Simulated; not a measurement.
Question: Hs3+, 105 electrons, occupied as [Rn] 5f12 6d6 7s1 (not the ground configuration). Method: Dirac Kohn-Sham, PBE, spin-unpolarised, spherical densities, finite nucleus; open shells fill j = l - 1/2 first; Fermi nuclear charge, rms radius 5.97 fm (estimated from 0.836 A^(1/3) + 0.57 fm); computed with a radial shooting solver on a logarithmic mesh with Libxc functionals. Some entries of the table are withheld. Estimate them.

orbital  occ.  eigenvalue (eV)  <1/r> (bohr^-1)  r(max) (bohr)
1s1/2       2        -173519.6            169.8       0.005810
2s1/2       2        -34669.74            44.90        0.03715
2p1/2       2        -33720.66            45.29        0.02481
2p3/2       4        -24889.11            27.52        0.03611
3s1/2       2        -9222.156            15.89         0.1064
3p1/2       2        -8763.329            15.89        0.09710
3p3/2       4        -6646.274            11.16         0.1191
3d3/2       4              (1)              (2)        0.09032
3d5/2       6              (3)              (4)        0.09580
4s1/2       2        -2607.279            6.784         0.2355
4p1/2       2        -2385.831            6.699         0.2300
4p3/2       4        -1791.599            5.087         0.2705
4d3/2       4        -1445.563            4.918         0.2566
4d5/2       6        -1345.911            4.648         0.2673
4f5/2       6        -890.9338            4.429         0.2198
4f7/2       8        -862.0716            4.328         0.2243
5s1/2       2        -680.9715            3.122         0.4720
5p1/2       2        -584.2379            3.018         0.4777
5p3/2       4        -418.8235            2.396         0.5550
5d3/2       4        -277.2878            2.191         0.5772
5d5/2       6        -253.1841            2.081         0.5996
6s1/2       2        -143.9473            1.378         0.9462
6p1/2       2        -110.4154            1.267         0.9991
5f5/2       6         -88.7472              (5)         0.6577
5f7/2       6         -83.9854              (6)         0.6706
6p3/2       4         -77.1676            1.002          1.189
6d3/2       4         -38.5413           0.7689          1.434
6d5/2       2         -35.6460           0.7242          1.509
7s1/2       1         -34.6174           0.5555          2.113

Answer: 
(1) 3d3/2 eigenvalue (eV): -5926.332
(2) 3d3/2 <1/r> (bohr^-1): 11.06
(3) 3d5/2 eigenvalue (eV): -5548.121
(4) 3d5/2 <1/r> (bohr^-1): 10.30
(5) 5f5/2 <1/r> (bohr^-1): 1.691
(6) 5f7/2 <1/r> (bohr^-1): 1.649

Timing: the calculation behind this took 0.21 s on one thread (processor not recorded).
